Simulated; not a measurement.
A set of 12 reactions (group exchange), with CCSD(T)/CBS values in kJ/mol:

```json
{"reaction": "`O[BH][AlH][F]` + `BC[SiH3]` → `BC[SiH2]BO` + `[F][AlH2]`", "ΔE": "-14.5"}
{"reaction": "`[F][Sn]([F])([F])[O][SiH3]` + `C#N` → `N#[C][Sn]([F])([F])[F]` + `O[SiH3]`", "ΔE": "38.4"}
{"reaction": "`CC(C)(C)[O][Ga]([Cl])[Cl]` + `CI` → `[Cl][Ga]([Cl])[I]` + `COC(C)(C)C`", "ΔE": "-18.5"}
{"reaction": "`CCCI` + `C[N](C)[InH][SH]` → `C[CH2][In]([SH])[N](C)C` + `CI`", "ΔE": "-8.3"}
{"reaction": "`CS[SiH2][SiH3]` + `C[O][AlH][NH2]` → `[NH2][AlH][O][SiH2][SiH3]` + `CSC`", "ΔE": "-107.1"}
{"reaction": "`B[SiH](C)CC` + `CC#CC` → `CC#CCCC` + `B[SiH2]C`", "ΔE": "28.2"}
{"reaction": "`[BH2][SnH2][C]#C` + `FCCI` → `C#[C][SnH2][F]` + `BCCI`", "ΔE": "-149.0"}
{"reaction": "`C[CH2][Al]([NH2])[NH2]` + `[SiH3][SiH3]` → `[NH2][Al]([NH2])[SiH2][SiH3]` + `CC`", "ΔE": "-33.1"}
{"reaction": "`NC(=O)[SiH2]Cl` + `CCC` → `CC(C)C(N)=O` + `[SiH3]Cl`", "ΔE": "2.9"}
{"reaction": "`FC[SiH2][SnH3]` + `F[SiH3]` → `F[SiH2][SnH3]` + `FC[SiH3]`", "ΔE": "13.0"}
{"reaction": "`[SiH3]NBS` + `CCCN` → `CCBS` + `NCN[SiH3]`", "ΔE": "136.5"}
{"reaction": "`C[Si]([SiH3])(Cl)Cl` + `C#N` → `C[Si](Cl)(Cl)C#N` + SiH₄", "ΔE": "-34.6"}
```

Program: an electronic-structure code. Geometries: PBE0-D4/def2-TZVP. ΔE: electronic, gas phase. CBS: MP2 limit from def2 TZ/QZ plus the TZ coupled-cluster correction, frozen cores. This one scheme is used for every species. DFT in def2-TZVPP. B3LYP here is the variant with VWN-RPA as its local correlation; programs differ in this. Elements past krypton have def2 core potentials. For Ga, I, In, Sn outer-core shells are correlated without core-valence functions, which leaves a few kJ/mol of doubt a bond. Scalar relativity is left out up to krypton. Each species was taken in one conformer, which may not be the lowest.

Q: Give the mean, mean absolute and largest difference (level minus CCSD(T)/CBS, kJ/mol) for: B3LYP-D4, ωB97X-V, ωB97M-V, B2PLYP, r2SCAN, PBE0, B3LYP, HF/def2-TZVPP, MP2/def2-TZVPP, SCS-MP2/def2-TZVPP, CCSD/def2-TZVPP, HF/def2-QZVPP, MP2/def2-QZVPP, HF/CBS(def2). (An estimate is asked.)

A: The calculation gave: 
```
             level  mean  mean absolute  largest
          B3LYP-D4   0.2            2.7      7.6
           ωB97X-V  -0.6            3.0     -8.3
           ωB97M-V  -0.7            3.6     -8.8
            B2PLYP  -0.7            2.6     -6.8
            r2SCAN  -0.8            4.2     -8.5
              PBE0  -0.8            6.9    -17.0
             B3LYP  -0.5            4.4    -10.9
     HF/def2-TZVPP  -1.9            8.0    -22.7
    MP2/def2-TZVPP  -1.4            3.2    -10.9
SCS-MP2/def2-TZVPP  -1.1            3.4    -12.8
   CCSD/def2-TZVPP  -0.4            3.0      9.7
     HF/def2-QZVPP  -2.0            8.1    -20.9
    MP2/def2-QZVPP  -1.3            3.2     -8.6
      HF/CBS(def2)  -2.1            8.1    -20.7
```

The largest T1 diagnostic in the set is 0.015, for `N#[C][Sn]([F])([F])[F]` (customary mark 0.02).

CCSD(T)/CBS is a level of theory with its own doubt, and the functionals carry their triple-zeta basis error, so these figures describe this set and don't rank the functionals.

Wall-clock times of runs on species here (3 to 19 atoms): PBE0-D4/def2-TZVPP single point (46 runs), 0.3 to 13 s each on 2 to 8 threads, plus one NVIDIA H100 GPU for 6 of the runs; wB97X-V/def2-TZVPP single point (46 runs), 0.85 to 16 s each on 2 to 8 threads, plus one NVIDIA H100 GPU for 6 of the runs; wB97M-V/def2-TZVPP single point (46 runs), 0.95 to 20 s each on 2 to 8 threads, plus one NVIDIA H100 GPU for 6 of the runs; MP2/def2-QZVPP single point (36 runs), 2.9 to 33 s each on 2 to 8 threads, plus one NVIDIA H100 GPU for 7 of the runs; PBE0-D4/def2-TZVP relaxation (46 runs), 1.3 s to 3.4 min each on 2 to 8 threads, plus one NVIDIA H100 GPU for 7 of the runs; PBE0-D4/def2-TZVP vibrational analysis (32 runs), 3 s to 4.3 min each on 2 to 8 threads, plus one NVIDIA H100 GPU for 3 of the runs. They ran on various AMD EPYC, Arm Neoverse and Intel Xeon processors (where recorded). Some hosts and some GPUs were shared with other jobs. The program was a development build.
